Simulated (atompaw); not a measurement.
# Varying the PAW (atompaw) potential for promethium (Pm)

Base potential:

- Element: promethium (Pm)
- Generator: atompaw 4.2.0.5
- Type: PAW
- Functional: LDA (PW92)
- Relativity: scalar-relativistic
- Frozen core: [Kr] 4d10 5s2
- Valence charge: 13
- Reference configuration: 4f5 5p6 5d0 6s2 6p0
- Partial waves: 6s (bound): rc 3.00 bohr; 6s channel at 2.05 Ry: rc 3.00 bohr; 5p (bound): rc 2.60 bohr; 6p (bound, empty): rc 3.00 bohr; 5d (bound, empty): rc 2.65 bohr; 5d channel at 0.9 Ry: rc 2.65 bohr; 4f (bound): rc 1.85 bohr; 4f channel at 3.85 Ry: rc 1.85 bohr
- Local potential: vpsmatchnc scheme with l = 4 at 1 Ry, radius 3.00 bohr
- Core correction: smooth core density matched at 1.60 bohr
- Augmentation charge: besselshape compensation charge, radius 2.65 bohr; PAW radius 3.00 bohr; waves and projectors: custom polynom2 7 10 vanderbiltortho

Cutoffs, loose and tight: the cutoffs (Ry, on a coarse ladder) from which the occupation-weighted sum of valence levels, in a spherical-Bessel basis at the reference potential, stays within 10 and 1 mRy of its value at 400 Ry. They see the waves, projectors and local potential, not the compensation charge or the core. A dash means not determined.

A true bound ghost makes a file unfit for plane-wave use even where its test errors are small: the radial tests pick states by their node count and pass the ghost by.

| change | outcome | cutoff, loose | cutoff, tight | bound ghosts |
| --- | --- | --- | --- | --- |
| base | generated | 50 Ry | 230 Ry | s |
| local potential vpsmatchnc scheme with l = 4 at 1 Ry, radius 1.56 bohr | failed: atompaw: The overlap operator has at least one negative eigenvalue! | – | – | – |
| wave 4f (bound): rc 1.85 bohr becomes 4f (bound): rc 2.26 bohr | generated | 30 Ry | 80 Ry | s |
| reference 4f5 5p6 5d1 6s1 6p0 | generated | 50 Ry | 230 Ry | s |
| augmentation besselshape compensation charge, radius 2.65 bohr; PAW radius 3.00 bohr; waves and projectors: custom rrkj vanderbiltortho | failed: atompaw: The overlap operator has at least one negative eigenvalue! | – | – | – |
| core correction smooth core density matched at 1.26 bohr | generated | 50 Ry | 230 Ry | s |
| wave 6p (bound): rc 3.00 bohr becomes 6p (bound): rc 1.92 bohr | generated | 50 Ry | 230 Ry | s |
| augmentation besselshape compensation charge, radius 1.32 bohr; PAW radius 3.00 bohr; waves and projectors: custom polynom2 7 10 vanderbiltortho | generated | 50 Ry | 230 Ry | s |
| wave 5d channel at 0.9 Ry: rc 2.65 bohr becomes 5d channel at -0.03 Ry: rc 2.65 bohr | generated | 50 Ry | 230 Ry | s |
| all radii scaled by about 1.11 (s 3.34, p 2.88, d 2.94, f 2.06 bohr); local potential vpsmatchnc scheme with l = 4 at 1 Ry, radius 3.34 bohr; augmentation besselshape compensation charge, radius 2.94 bohr; PAW radius 3.34 bohr; waves and projectors: custom polynom2 7 10 vanderbiltortho; core correction smooth core density matched at 1.78 bohr | generated | 25 Ry | 80 Ry | s |
| local potential bessel scheme, radius 3.00 bohr | generated | 50 Ry | 230 Ry | none |
| augmentation besselshape compensation charge, radius 2.65 bohr; PAW radius 3.00 bohr; waves and projectors: custom rrkj gramschmidtortho | failed: atompaw: The overlap operator has at least one negative eigenvalue! | – | – | – |
| functional PBE | generated | 50 Ry | 230 Ry | s |

Timing: 12 timed runs behind this (3 unconverged or failed) lasted 12 to 50 s of wall time each (median 12 s), on one thread (processor not recorded).
